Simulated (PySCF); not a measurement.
**Levels of Ac from EOM-EA-GCCSD**

Reference: closed-shell Ac⁺, [Rn] 7s2; one electron is added. Calculated with PySCF 2.14, two-component X2C-1e with screened spin-orbit coupling, dyall-v2z with one added diffuse shell each of s, p, d, f type (27s24p18d11f, 266 functions); frozen [Xe] 4f14; the 228 highest virtual spinors dropped; of the others 106 kept and the rest restored at second order. No Breit or QED terms. Binding energies in eV.

```tsv
level	Koopmans	second order	EOM-CCSD	NIST
6d3/2	3.954	5.007	4.845	5.380
6d5/2	3.793	4.732	4.596	5.104
7p1/2	3.721	4.369	4.329	n/a
7p3/2	3.186	3.755	3.747	n/a
8s1/2	1.904	2.137	2.139	n/a
8p1/2	1.385	1.529	1.523	n/a
```

Electric-dipole lines between these computed levels:

```json
{"lower": "6d3/2", "upper": "7p1/2", "ΔE (eV)": "0.516", "vacuum wavelength (nm)": "2402"}
{"lower": "6d3/2", "upper": "7p3/2", "ΔE (eV)": "1.098", "vacuum wavelength (nm)": "1129"}
{"lower": "6d3/2", "upper": "8p1/2", "ΔE (eV)": "3.322", "vacuum wavelength (nm)": "373.2"}
{"lower": "6d5/2", "upper": "7p3/2", "ΔE (eV)": "0.849", "vacuum wavelength (nm)": "1460"}
{"lower": "7p1/2", "upper": "8s1/2", "ΔE (eV)": "2.191", "vacuum wavelength (nm)": "566.0"}
{"lower": "7p3/2", "upper": "8s1/2", "ΔE (eV)": "1.609", "vacuum wavelength (nm)": "770.7"}
{"lower": "8s1/2", "upper": "8p1/2", "ΔE (eV)": "0.615", "vacuum wavelength (nm)": "2015"}
```

Quantum defects δ = n − Z_c √(13.6057 eV / E) with Z_c = 1: 6d3/2 4.324, 6d5/2 4.279, 7p1/2 5.227, 7p3/2 5.095, 8s1/2 5.478, 8p1/2 5.012.

Only part of the computed levels is shown.

Gaps of this size point to the basis (27s24p18d11f), which has few functions of high l to correlate and polarise the inner shells.

The highest levels are limited by the diffuse functions of the basis.

Cost: the PySCF run behind this lasted 2.7 min of wall time on 8 threads of Intel Xeon 6975P-C. The host was shared with other jobs, which can slow a run. Work shared with other runs, such as the integrals, isn't counted.
